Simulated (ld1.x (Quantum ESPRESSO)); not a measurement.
## francium (Fr): RRKJ pseudisation with PBE, scalar-relativistic reference atom.

ld1.x (Quantum ESPRESSO) 7.5 was run on this input:

```
&input
   title='Fr', zed=87., rel=1, dft='PBE', iswitch=3,
   config='[Rn] 6d1 7s0 7p0',
   nld=3, rlderiv=4.55, eminld=-4.0, emaxld=5.0, deld=0.02
 /
 &inputp
   pseudotype=2, tm=.false., rho0=0.02, lloc=0,
   nlcc=.true., rcore=1.90,
   file_pseudopw='Fr.UPF', file_wfcaegen='ae.wfc', file_wfcncgen='nc.wfc', file_beta='beta', file_chi='chi'
 /
3
6P  2  1   6.00   0.00  3.05  3.05  0.0
6D  3  2   1.00   0.00  4.20  4.20  0.0
6S  1  0   2.00   0.00  2.40  2.40  0.0
 &test
   configts(1)='6s2 6p6 6d1 7s0 7p0'
 /
```

Command:

```bash
ld1.x < Fr.in > Fr.out
```

Resulting log (shortened: banner, matrices, multipoles, cross overlaps and the repeated all-electron block are left out):

```
Program LD1 v.7.5
     --------------------------- All-electron run ----------------------------

     Fr
     scalar relativistic calculation

     atomic number is 87.00
     dft =PBE   lsd =0 sic =0 latt =0  beta=0.20 tr2=1.0E-14
     Exchange-correlation= PBE
                           (   1   4   3   4   0   0   0)
     mesh =1287 r(mesh) = 100.39294 a.u. xmin = -7.00 dx = 0.01250
     1 Ry =  13.60569312 eV, c = 137.03599908

     n l     nl                  e(Ry)          e(Ha)          e(eV)
     1 0     1S 1( 2.00)     -7454.3045     -3727.1522   -101420.9794
     2 0     2S 1( 2.00)     -1363.6925      -681.8462    -18553.9813
     2 1     2P 1( 6.00)     -1152.1702      -576.0851    -15676.0740
     3 0     3S 1( 2.00)      -336.4180      -168.2090     -4577.2005
     3 1     3P 1( 6.00)      -276.8337      -138.4168     -3766.5143
     4 0     4S 1( 2.00)       -81.4308       -40.7154     -1107.9220
     4 1     4P 1( 6.00)       -61.9381       -30.9690      -842.7104
     3 2     3D 1(10.00)      -220.8192      -110.4096     -3004.3987
     5 0     5S 1( 2.00)       -16.3482        -8.1741      -222.4290
     5 1     5P 1( 6.00)       -10.5974        -5.2987      -144.1854
     4 2     4D 1(10.00)       -40.8666       -20.4333      -556.0189
     6 0     6S 1( 2.00)        -2.1360        -1.0680       -29.0617
     5 2     5D 1(10.00)        -4.2815        -2.1407       -58.2524
     4 3     4F 1(14.00)       -17.9941        -8.9971      -244.8223
     6 1     6P 1( 6.00)        -0.9417        -0.4708       -12.8124
     6 2     6D 1( 1.00)        -0.0448        -0.0224        -0.6096
     7 0     7S 1( 0.00)        -0.1851        -0.0926        -2.5184
     7 1     7P 1( 0.00)        -0.0711        -0.0356        -0.9677

     final scf error:  8.1E-15 reached in  36 iterations

     Etot =  -48517.067018 Ry,  -24258.533509 Ha, -660108.325081 eV

     Ekin =   55907.566221 Ry,   27953.783110 Ha,  760661.189254 eV
     Encl = -121915.331706 Ry,  -60957.665853 Ha,-1658742.590175 eV
     Eh   =   18346.422463 Ry,    9173.211232 Ha,  249615.793938 eV
     Exc  =    -855.723997 Ry,    -427.861998 Ha,  -11642.718099 eV

     normalization and overlap integrals

     s(1S/1S) =  1.000000  <r> =   0.0148  <r2> =    0.0003  r(max) =   0.0090
     s(2S/2S) =  1.000000  <r> =   0.0622  <r2> =    0.0046  r(max) =   0.0528
     s(2P/2P) =  1.000000  <r> =   0.0572  <r2> =    0.0040  r(max) =   0.0443
     s(3S/3S) =  1.000000  <r> =   0.1604  <r2> =    0.0295  r(max) =   0.1491
     s(3P/3P) =  1.000000  <r> =   0.1635  <r2> =    0.0310  r(max) =   0.1491
     s(4S/4S) =  1.000000  <r> =   0.3501  <r2> =    0.1382  r(max) =   0.3317
     s(4P/4P) =  1.000000  <r> =   0.3751  <r2> =    0.1597  r(max) =   0.3531
     s(3D/3D) =  1.000000  <r> =   0.1484  <r2> =    0.0258  r(max) =   0.1220
     s(5S/5S) =  1.000000  <r> =   0.7497  <r2> =    0.6283  r(max) =   0.7023
     s(5P/5P) =  1.000000  <r> =   0.8475  <r2> =    0.8069  r(max) =   0.7859
     s(4D/4D) =  1.000000  <r> =   0.3914  <r2> =    0.1764  r(max) =   0.3576
     s(6S/6S) =  1.000000  <r> =   1.7623  <r2> =    3.4832  r(max) =   1.5826
     s(5D/5D) =  1.000000  <r> =   1.0340  <r2> =    1.2209  r(max) =   0.9018
     s(4F/4F) =  1.000000  <r> =   0.3972  <r2> =    0.1863  r(max) =   0.3156
     s(6P/6P) =  1.000000  <r> =   2.2554  <r2> =    5.7736  r(max) =   1.9330
     s(6D/6D) =  1.000000  <r> =   7.1030  <r2> =   64.3050  r(max) =   4.1437
     s(7S/7S) =  1.000000  <r> =   5.4989  <r2> =   34.7065  r(max) =   4.4664
     s(7P/7P) =  1.000000  <r> =   8.7042  <r2> =   86.3138  r(max) =   7.4565

     ------------------------ End of All-electron run ------------------------

     --------------------- Generating NC pseudopotential ---------------------

      Generating local pot.: lloc=0, matching radius rcloc =   2.4000

      Computing core charge for nlcc:

       r > 1.91 : true rho core
       r < 1.91 : rho core = a sin(br)/r    a=   1.55  b=   1.47

      Integrated core pseudo-charge :   2.40

      Wfc   6P  rcut= 3.032  Estimated cut-off energy=       19.77 Ry
      This function has    0 nodes for 0 < r <    3.032

      Wfc   6D  rcut= 4.196  Estimated cut-off energy=       13.04 Ry
      This function has    0 nodes for 0 < r <    4.196

     ------------------- End of pseudopotential generation -------------------

     Computing logarithmic derivative in   4.55107

       Warning: n=2, l=0 expected 1 nodes, found 0
       Setting wfc to zero for this iteration
       (This warning will only be printed once per wavefunction)

     Computing logarithmic derivative in   4.55107
     Computing the partial wave expansion
       no projector for channel:   0
     R is outside the sphere for l=    1 j= 0.00
     R is outside the sphere for l=    2 j= 0.00

     ---------------------- Testing the pseudopotential ----------------------

     Fr
     scalar relativistic calculation

     atomic number is 87.00   valence charge is  9.00
     dft =PBE   lsd =0 sic =0 latt =0  beta=0.20 tr2=1.0E-14
     mesh =1287 r(mesh) = 100.39294 xmin = -7.00 dx = 0.01250

     n l     nl             e AE (Ry)        e PS (Ry)    De AE-PS (Ry)
     1 0     6S   1( 2.00)       -2.13599       -2.13600        0.00000
     2 1     6P   1( 6.00)       -0.94169       -0.94169        0.00000
     3 2     6D   1( 1.00)       -0.04481       -0.04481        0.00000
     2 0     7S   1( 0.00)       -0.18510       -0.18510        0.00000
     3 1     7P   1( 0.00)       -0.07113       -0.07175        0.00062

     eps = 7.1E-15  iter = 19

     Etot =  -48517.067018 Ry,  -24258.533509 Ha, -660108.325081 eV
     Etotps =   -40.633883 Ry,     -20.316941 Ha,    -552.852139 eV

     Ekin =       8.640747 Ry,       4.320373 Ha,     117.563349 eV
     Encl =     -72.650732 Ry,     -36.325366 Ha,    -988.463561 eV
     Ehrt =      30.186110 Ry,      15.093055 Ha,     410.702943 eV
     Ecxc =      -8.647426 Ry,      -4.323713 Ha,    -117.654225 eV
     (Ecc =      -1.790323 Ry,      -0.895162 Ha,     -24.358591 eV)
     Epseu=       1.837419 Ry,       0.918709 Ha,      24.999354 eV

     ---------------------- End of pseudopotential test ----------------------
```

Generation and configuration tests took about 2.5 s on one core of a shared server CPU.
